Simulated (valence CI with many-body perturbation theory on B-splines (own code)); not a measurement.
## E1 transitions of Th²⁷⁺

Calculated by valence CI with perturbative core correlation (CI+MBPT): three valence electrons over a frozen Dirac-Fock core [Kr] 4d10 4f14, radial functions for each j: 11 s, 11 p, 9 d, 7 f, 5 g, 2 h, 1 i, with the one-electron correlation potential Σ1 (screened to all orders), the two-electron term Σ2, the three-electron term Σ3, Breit, model QED; selected single and double excitations, second order for the rest (own B-spline code, finite nucleus).

No measured spectrum was set against this ion. As an estimate, large intervals hold to a few tenths of a per cent, small ones and those within an open d or f shell to about a per cent. The list stops below the first excitations out of the core.

Lines 1 to 9 of 9 in falling wavelength, among levels below 1131800 cm⁻¹, chosen from the strongest by gf and those to the six lowest levels. Wavelengths and rates use the calculated energies. Electric multipoles are in the length gauge, E1 and E2 with the static RPA response of the core. Weak lines are less certain than strong ones. Lines between different terms over intervals too small for the method are left out, as are lines whose strength nearly cancels. The highest levels of a list are the least certain.

Levels are named by their leading jj configuration (3d3/2^4 stands for four electrons in 3d with j = 3/2), which in mixed levels can hold well under half, so a name can repeat and another be missing. Letters in brackets count levels of one name in rising energy.

| λ vac (Å) | Upper | Lower | A (s⁻¹) | S (a.u.) |
| --- | --- | --- | --- | --- |
| 6839 | (5s 5p1/2^2) J=1/2 | (5s^2 5p3/2) J=3/2 | 4.76e+03 | 1.50e-03 |
| 225.7 | (5s 5p1/2 5p3/2) J=3/2 [a] | (5s^2 5p3/2) J=3/2 | 1.64e+09 | 3.72e-02 |
| 207.1 | (5s 5p1/2 5p3/2) J=5/2 | (5s^2 5p3/2) J=3/2 | 9.53e+09 | 2.51e-01 |
| 198.2 | (5s 5p1/2^2) J=1/2 | (5s^2 5p1/2) J=1/2 | 2.06e+10 | 1.58e-01 |
| 186.8 | (5s 5p1/2 5p3/2) J=3/2 [b] | (5s^2 5p3/2) J=3/2 | 1.30e+10 | 1.67e-01 |
| 184.2 | (5s 5p1/2 5p3/2) J=1/2 | (5s^2 5p3/2) J=3/2 | 1.70e+10 | 1.05e-01 |
| 107.2 | (5s 5p1/2 5p3/2) J=3/2 [a] | (5s^2 5p1/2) J=1/2 | 2.14e+09 | 5.21e-03 |
| 97.55 | (5s 5p1/2 5p3/2) J=3/2 [b] | (5s^2 5p1/2) J=1/2 | 2.36e+11 | 4.33e-01 |
| 96.83 | (5s 5p1/2 5p3/2) J=1/2 | (5s^2 5p1/2) J=1/2 | 4.12e+11 | 3.69e-01 |

Cost: the calculation behind this took 1.8 min on one thread of Intel Xeon Platinum 8375C (Ice Lake). The host was shared with other jobs, which can slow a run.
